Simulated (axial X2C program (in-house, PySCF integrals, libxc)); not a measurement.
# Spin–orbit effects down a group: molecules with Li, CCSD(T)

Calculated with an axial X2C code built on PySCF integrals, spin-free (one-electron X2C) or two-component (2c: spin–orbit coupling with atomic mean-field Coulomb and Gaunt terms, which also bring small scalar terms), in Dyall basis sets with cores contracted in-house; open shells are unrestricted.

Basis sets: Cs dyall-cv3z, Fr dyall-cv3z, H dyall-v3z, K dyall-cv3z, Li dyall-cv3z, Na dyall-cv3z, Rb dyall-cv3z. Frozen shells (counts by l): LiH Li 1s, H none, 2 electrons correlated; LiNa Na 1s, Li 1s, 10 electrons correlated; LiK K 2s1p, Li 1s, 10 electrons correlated; LiRb Rb 3s2p1d, Li 1s, 10 electrons correlated; LiCs Cs 4s3p2d, Li 1s, 10 electrons correlated; LiFr Fr 5s4p3d1f, Li 1s, 10 electrons correlated. Coupled cluster in natural virtuals with an MP2 remainder. Where the outer core of a metal is frozen, bonds come out longer and ionisation energies lower. Frozen cores can differ along the series, which adds to the trend.

```csv
molecule,spin-free state,Re (Å),ωe (cm⁻¹),De (eV),2c state,Re 2c (Å),ωe 2c (cm⁻¹),De 2c (eV)
LiH,"M_S = 0, Λ = 0",1.606,1396.0,2.47,Ω = 0,1.606,1396.0,2.47
LiNa,"M_S = 0, Λ = 0",2.904,254.4,0.86,Ω = 0,2.904,254.3,0.86
LiK,"M_S = 0, Λ = 0",3.336,211.4,0.75,Ω = 0,3.336,211.4,0.75
LiRb,"M_S = 0, Λ = 0",3.490,195.0,0.71,Ω = 0,3.491,196.0,0.71
LiCs,"M_S = 0, Λ = 0",3.702,183.9,0.70,Ω = 0,3.702,185.5,0.70
LiFr,"M_S = 0, Λ = 0",3.711,182.1,0.66,Ω = 0,3.701,183.3,0.66
```

**Question.** Work out the shifts from the spin-free to the two-component result.

**Answer.** 

```
molecule  2c state  ΔRe (Å)  Δωe (cm⁻¹)  ΔDe (eV)
     LiH     Ω = 0    0.000         0.0      0.00
    LiNa     Ω = 0    0.000        -0.1      0.00
     LiK     Ω = 0    0.000         0.0      0.00
    LiRb     Ω = 0    0.001       noise      0.00
    LiCs     Ω = 0    0.000       noise      0.00
    LiFr     Ω = 0   -0.010       noise      0.00
```

Shifts of one unit in the last digit are rounding. Where the truncated virtual spaces of the two runs make Δωe unreliable it is marked noise.

Each entry is the lowest single determinant of a limited PBE0 search at one distance. De goes to single-determinant-based atoms at the same level (for ions the charge split of lowest energy) and is withheld (n/a) where an atom does not fit its ground term or J level. Main or longest-lived isotopes.

Time and hardware: 12 timed runs behind this (inputs of 2 atoms) needed 0.44 to 31 s of wall time each (median 17 s), on one thread of various Arm Neoverse and Intel Xeon processors. The hosts were shared with other jobs.
